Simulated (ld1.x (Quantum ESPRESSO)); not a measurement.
Transferability test, TM semilocal potential for americium

```
Element                 : Am
Generator               : ld1.x (Quantum ESPRESSO) 7.5
Type                    : norm-conserving Troullier–Martins (semilocal form)
Functional              : PBE
Relativity              : scalar-relativistic
Frozen core             : [Rn] 5f6
Valence charge          : 3
Reference configuration : 6d1 7s0 7p0 (charge +2)
Partial waves           : 7s (bound, empty): rc 3.00 bohr; 6d (bound): rc 2.30 bohr; 7p (bound, empty): rc 3.10 bohr
Local potential         : the p channel
Core correction         : a·sin(br)/r model core inside 1.60 bohr
```

Energies are relative to the spin-unpolarised reference configuration 6d1 7s0 7p0; without spin polarisation the order of configurations can differ from experiment. The frozen-core shift is the all-electron ΔE with the core orbitals held at their reference shape minus the fully relaxed ΔE.

Question: Give the all-electron excitation energy and the error of the potential for: 6d1 7s2 7p0; 6d1 7s1 7p0; 6d1 7s1.5 7p0; 6d2 7s1 7p0; 6d1 7s1 7p1; 6d2 7s0 7p0; 6d0 7s2 7p1.

Answer:

```csv
valence configuration,charge,ΔE all-electron (eV),error AE − PS (meV),frozen-core shift (meV)
6d1 7s2 7p0,0,-19.675,-72,+94
6d1 7s1 7p0,+1,-12.643,-28,+37
6d1 7s1.5 7p0,+0.5,-16.821,-52,+69
6d2 7s1 7p0,0,-17.265,-144,+174
6d1 7s1 7p1,0,-16.219,-3.6,+45
6d2 7s0 7p0,+1,-10.670,-118,+122
6d0 7s2 7p1,0,-18.243,-28,+5.5
```

Cost: the run behind this took 4.9 s of wall time on one thread (processor not recorded).
